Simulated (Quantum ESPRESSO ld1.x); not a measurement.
Values are calculated unless marked as measured or tabulated.
Excited configurations of Np IV: one electron is placed in a higher orbital outside [Rn] 5f3. The ground configuration is [Rn] 5f4. Level of theory: scalar-relativistic Kohn-Sham, LDA (Slater exchange, Perdew-Zunger correlation), spin-polarised, spherical densities, point nucleus; open shells are filled with parallel spins first (ld1.x of Quantum ESPRESSO 7.5). Excitation = E - E(ground); binding = E(ion) - E, where the ion is the core of charge +4; n* = 4/sqrt(2 binding) in atomic units, and the quantum defect is n - n*.

outer orbital  excitation (eV)  binding (eV)  quantum defect  eigenvalue (eV)
6d                       6.085        29.146           3.267          -24.722
6f                      21.401        13.830           2.033          -11.764
7s                       7.113        28.118           4.218          -24.893
7p                      13.750        21.481           3.817          -18.996
7d                      20.572        14.659           3.146          -12.938
7f                      26.226         9.005           2.083           -7.892

The Delta-SCF ionisation energy is 35.231 eV (NIST Atomic Spectra Database: 33.8 eV, semi-empirical). Self-interaction in the functional shifts the binding energies and quantum defects, so they are the method's values and not measured ones. Open shells are spherical and high-spin; term and fine-structure splittings are not resolved. Spin-orbit splitting is averaged out at the scalar-relativistic level.

Beside tabulated values, note that scalar-relativistic runs lack spin-orbit coupling.

Time and hardware: 8 timed runs behind this took 0.87 to 1.1 s of wall time each (median 0.98 s), on one thread (processor not recorded).
